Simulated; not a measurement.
Species: the fermium ion Fm54+. Configuration: [Kr] 4d10.

Method: Dirac Kohn-Sham, BLYP, spin-unpolarised, spherical densities, finite nucleus; Fermi nuclear charge, rms radius 5.89 fm (estimated from 0.836 A^(1/3) + 0.57 fm); computed with a radial shooting solver on a logarithmic mesh with Libxc functionals.

Energy parts (hartree):
total: -32792.0087
kinetic: 42766.2710
electron-nucleus: -81870.2147
Hartree: 6758.1542
exchange-correlation: -446.2192

Orbitals (lengths in bohr, moments of r in powers of bohr; <r^-3> diverges for s and p1/2; r(90%) holds 90 % of the orbital's charge):
[
 {"orbital": "1s1/2", "occ.": "2", "eigenvalue (hartree)": "-5325.649", "<r^-3>": "-", "<r^4>": "1.242e-07", "r(90%)": "0.0225", "<r^2>": "0.0002052"},
 {"orbital": "2s1/2", "occ.": "2", "eigenvalue (hartree)": "-1109.706", "<r^-3>": "-", "<r^4>": "0.00001608", "r(90%)": "0.0789", "<r^2>": "0.002977"},
 {"orbital": "2p1/2", "occ.": "2", "eigenvalue (hartree)": "-1078.136", "<r^-3>": "-", "<r^4>": "8.899e-06", "r(90%)": "0.0677", "<r^2>": "0.002004"},
 {"orbital": "2p3/2", "occ.": "4", "eigenvalue (hartree)": "-863.2386", "<r^-3>": "48070", "<r^4>": "0.00001965", "r(90%)": "0.0828", "<r^2>": "0.003159"},
 {"orbital": "3s1/2", "occ.": "2", "eigenvalue (hartree)": "-361.2443", "<r^-3>": "-", "<r^4>": "0.0005523", "r(90%)": "0.190", "<r^2>": "0.01907"},
 {"orbital": "3p1/2", "occ.": "2", "eigenvalue (hartree)": "-346.7256", "<r^-3>": "-", "<r^4>": "0.0004581", "r(90%)": "0.182", "<r^2>": "0.01693"},
 {"orbital": "3p3/2", "occ.": "4", "eigenvalue (hartree)": "-295.2647", "<r^-3>": "12660", "<r^4>": "0.0007974", "r(90%)": "0.209", "<r^2>": "0.02266"},
 {"orbital": "3d3/2", "occ.": "4", "eigenvalue (hartree)": "-272.7549", "<r^-3>": "2261", "<r^4>": "0.0004894", "r(90%)": "0.186", "<r^2>": "0.01679"},
 {"orbital": "3d5/2", "occ.": "6", "eigenvalue (hartree)": "-262.8360", "<r^-3>": "1653", "<r^4>": "0.0005690", "r(90%)": "0.193", "<r^2>": "0.01827"},
 {"orbital": "4s1/2", "occ.": "2", "eigenvalue (hartree)": "-160.0474", "<r^-3>": "-", "<r^4>": "0.008637", "r(90%)": "0.375", "<r^2>": "0.07847"},
 {"orbital": "4p1/2", "occ.": "2", "eigenvalue (hartree)": "-153.4133", "<r^-3>": "-", "<r^4>": "0.008305", "r(90%)": "0.373", "<r^2>": "0.07620"},
 {"orbital": "4p3/2", "occ.": "4", "eigenvalue (hartree)": "-136.9777", "<r^-3>": "4208", "<r^4>": "0.01272", "r(90%)": "0.414", "<r^2>": "0.09486"},
 {"orbital": "4d3/2", "occ.": "4", "eigenvalue (hartree)": "-126.8099", "<r^-3>": "751.3", "<r^4>": "0.01139", "r(90%)": "0.405", "<r^2>": "0.08799"},
 {"orbital": "4d5/2", "occ.": "6", "eigenvalue (hartree)": "-123.6500", "<r^-3>": "538.1", "<r^4>": "0.01266", "r(90%)": "0.415", "<r^2>": "0.09300"},
 {"orbital": "5s1/2", "occ.": "0", "eigenvalue (hartree)": "-89.25665", "<r^-3>": "-", "<r^4>": "0.07761", "r(90%)": "0.645", "<r^2>": "0.2401"},
 {"orbital": "5p1/2", "occ.": "0", "eigenvalue (hartree)": "-86.06897", "<r^-3>": "-", "<r^4>": "0.07930", "r(90%)": "0.649", "<r^2>": "0.2416"},
 {"orbital": "5p3/2", "occ.": "0", "eigenvalue (hartree)": "-79.32251", "<r^-3>": "1770", "<r^4>": "0.1112", "r(90%)": "0.706", "<r^2>": "0.2871"}
]

The highest occupied level is 4d5/2 at -3364.7 eV. The electron density at the nucleus is 1.216e+07 e/bohr^3.

Run time: the run behind this needed 0.1 s on one thread (processor not recorded).
